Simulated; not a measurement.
A set of 12 reactions (redistribution), with CCSD(T)/CBS values in kJ/mol:

```tsv
reaction	ΔE
`C[O][Al]([F])[Br]` + `[F][Cd][SH]` → `C[O][Al]([F])[SH]` + `[F][Cd][Br]`	-0.8
`C[CH](C)[Zn][F]` + `C[O][Ge][F]` → `C[O][Zn][F]` + `C[CH](C)[Ge][F]`	84.0
`[CH3][GeH]([CH3])[C]#N` + `C#[C][InH2]` → `C#[C][GeH]([CH3])[CH3]` + `N#[C][InH2]`	-4.8
`[SiH3]BCBr` + `N[CH](O)[GeH3]` → `O[CH]([SiH3])[GeH3]` + `NBCBr`	-205.8
`F[SiH](Cl)[O][GeH3]` + `C#CBF` → `C#C[SiH](F)Cl` + `FB[O][GeH3]`	-6.8
`CBB(C)F` + `C=NB(C)[SiH3]` → `C=NB(C)F` + `CBB(C)[SiH3]`	15.4
`[OH][Al]([Cl])[O][SiH3]` + `[OH][Ga]([OH])[Br]` → `[OH][Al]([Br])[O][SiH3]` + `[OH][Ga]([OH])[Cl]`	11.3
`CN[SiH2]O` + `C[SiH2][SiH2]O` → `CN[SiH](C)O` + `O[SiH2][SiH3]`	-12.1
`C[S][Al]([CH3])[F]` + `Cl[SiH2][SnH3]` → `C[S][Al]([F])[Cl]` + `C[SiH2][SnH3]`	-64.2
`C[B]([GeH3])[AlH][F]` + `[GeH3][GeH2][GeH2][GeH2][GeH3]` → `C[BH][AlH][F]` + `[GeH3][GeH2][GeH2][GeH2][GeH2][GeH3]`	-39.1
`F[SiH](Cl)[O][GeH3]` + `C[SiH2]C[SiH2]Cl` → `Cl[SiH](Cl)[O][GeH3]` + `C[SiH2]C[SiH2]F`	13.0
`[OH][Al]([Cl])[O][SiH3]` + `N[SiH2]C=O` → `N[SiH2][Al]([OH])[Cl]` + `O=CO[SiH3]`	115.1
```

Calculated with an electronic-structure code (gas phase, PBE0-D4/def2-TZVP geometries, no zero-point term in ΔE). CBS: MP2 limit from def2 TZ/QZ plus the TZ coupled-cluster correction, frozen cores. This one scheme is used for every species. DFT in def2-TZVPP. B3LYP here is the variant with VWN-RPA as its local correlation; programs differ in this. Elements past krypton have def2 core potentials. For Br, Cd, Ga, Ge, In, Sn outer-core shells are correlated without core-valence functions, which leaves a few kJ/mol of doubt a bond. Scalar relativity is left out up to krypton. Each species was taken in one conformer, which may not be the lowest. Close contacts that the SMILES don't draw, and that count in the energies: Br···B 2.29 Å in `[SiH3]BCBr`.

(1) Give the mean, mean absolute and largest difference (level minus CCSD(T)/CBS, kJ/mol) for: PBE-D4, r2SCAN-D4, B3LYP-D4, ωB97X-V, PBE, r2SCAN, PBE0, B3LYP, SCS-MP2/def2-TZVPP, CCSD/def2-TZVPP, CCSD(T)/def2-TZVPP, MP2/def2-QZVPP, SCS-MP2/def2-QZVPP, HF/CBS(def2). (An estimate is asked.)

The largest T1 diagnostic in the set is 0.017, for `C[O][Zn][F]` (customary mark 0.02).

CCSD(T)/CBS is a level of theory with its own doubt, and the functionals carry their triple-zeta basis error, so these figures describe this set and don't rank the functionals.

## Answers

(1) Computed: 
```json
{"level": "PBE-D4", "mean": "0.0", "mean absolute": "7.4", "largest": "-38.9"}
{"level": "r2SCAN-D4", "mean": "0.2", "mean absolute": "3.6", "largest": "-15.5"}
{"level": "B3LYP-D4", "mean": "0.0", "mean absolute": "3.4", "largest": "13.6"}
{"level": "ωB97X-V", "mean": "-1.1", "mean absolute": "2.6", "largest": "-13.3"}
{"level": "PBE", "mean": "0.7", "mean absolute": "8.2", "largest": "-39.3"}
{"level": "r2SCAN", "mean": "0.5", "mean absolute": "3.8", "largest": "-15.6"}
{"level": "PBE0", "mean": "-0.5", "mean absolute": "5.5", "largest": "-28.3"}
{"level": "B3LYP", "mean": "1.2", "mean absolute": "4.1", "largest": "16.7"}
{"level": "SCS-MP2/def2-TZVPP", "mean": "0.5", "mean absolute": "2.3", "largest": "6.3"}
{"level": "CCSD/def2-TZVPP", "mean": "-0.5", "mean absolute": "1.1", "largest": "-2.0"}
{"level": "CCSD(T)/def2-TZVPP", "mean": "-0.2", "mean absolute": "1.4", "largest": "-4.1"}
{"level": "MP2/def2-QZVPP", "mean": "0.7", "mean absolute": "2.6", "largest": "6.1"}
{"level": "SCS-MP2/def2-QZVPP", "mean": "0.7", "mean absolute": "2.1", "largest": "9.9"}
{"level": "HF/CBS(def2)", "mean": "-2.3", "mean absolute": "7.0", "largest": "-16.1"}
```

Wall-clock times of runs on species here (3 to 20 atoms): PBE-D4/def2-TZVPP single point (46 runs), 0.7 to 17 s each on 2 to 11 threads, plus one NVIDIA H100 GPU for 4 of the runs; B3LYP-D4/def2-TZVPP single point (46 runs), 1.2 to 22 s each on 2 to 11 threads, plus one NVIDIA H100 GPU for 4 of the runs; wB97X-V/def2-TZVPP single point (46 runs), 1.9 s to 1.7 min each on 2 to 11 threads, plus one NVIDIA H100 GPU for 4 of the runs; CCSD(T)/def2-QZVPP single point, 15 s on one NVIDIA H100 GPU, with 2 threads; PBE0-D4/def2-TZVP relaxation (46 runs), 4.2 s to 6.3 min each on 2 to 11 threads, plus one NVIDIA H100 GPU for 5 of the runs; PBE0-D4/def2-TZVP vibrational analysis (33 runs), 13 s to 4.2 min each on 2 to 8 threads. They ran on various AMD EPYC, Arm Neoverse and Intel Xeon processors (where recorded). Some hosts and some GPUs were shared, so the times are rough. The program was a development build.
